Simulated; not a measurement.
`O/C=[N]/[ZnH]` + `CNC` → `C[N](C)[ZnH]` + `N=CO` at 600 K and 1 bar (ligand exchange at a Zn–N bond).

Program: an electronic-structure code. Geometries: PBE0-D4/def2-TZVP. ΔE: electronic, gas phase. CBS: MP2 limit from def2 TZ/QZ plus the TZ coupled-cluster correction, frozen cores. This one scheme is used for every species. Scalar relativity is left out up to krypton. Each species was taken in one conformer, which may not be the lowest.

```tsv
species	CCSD(T)/CBS energy (Eh)	H − E (kJ/mol)	S (J/(mol·K))
`O/C=[N]/[ZnH]`	-1948.09320	154.8	372.2
`CNC`	-135.00321	284.6	333.5
`C[N](C)[ZnH]`	-1913.37223	285.4	406.3
`N=CO`	-169.71775	152.4	293.9
```

H − E and S are ideal-gas, rigid-rotor, harmonic terms from PBE0-D4/def2-TZVP, for one conformer and one mirror image of each species. 1 Eh = 2625.50 kJ/mol, R = 8.31446 J/(mol·K).

**Question.** By hand: ΔE, ΔH, ΔS and ΔG.

**Answer.** ΔE = (-1913.37223) + (-169.71775) − (-1948.09320) − (-135.00321) = 0.00643 Eh = 16.9 kJ/mol. Δ(H − E) = 285.4 + 152.4 − 154.8 − 284.6 = -1.6, so ΔH = 15.3 kJ/mol. ΔS = 406.3 + 293.9 − 372.2 − 333.5 = -5.5 J/(mol·K). ΔG = 15.3 − 600 × (-5.5)/1000 = 18.6 kJ/mol.

**Question.** By hand: the equilibrium constant, and the temperature at which ΔG would vanish if ΔH and ΔS stayed fixed.

**Answer.** log₁₀ K = −ΔG/(RT ln 10) = -1.6. ΔH and −TΔS have one sign here, so there is no such temperature. One of them is within its doubt of zero, so this could turn.

The number of gas molecules stays the same, so ΔS is small and ΔH decides. A doubt of 5 kJ/mol in ΔE shifts log₁₀ K by 0.4 here. Other conformers and mirror images would add mixing entropy, several J/(mol·K) or more a flexible species. These are equilibria of isolated gas molecules and say nothing of rates. Largest T1 diagnostic: 0.017 (customary marks: 0.02 for closed shells, 0.045 for open ones).

Wall times of runs on species here (6 to 11 atoms): PBE0-D4/def2-TZVP relaxation (4 runs), 8 to 27 s each; PBE0-D4/def2-TZVP vibrational analysis (4 runs), 23 s to 2 min each. They ran on 2 to 4 threads of Arm Neoverse V2 or Intel Xeon 6975P-C (where recorded). Some hosts were shared, so the times are rough. The program was a development build.
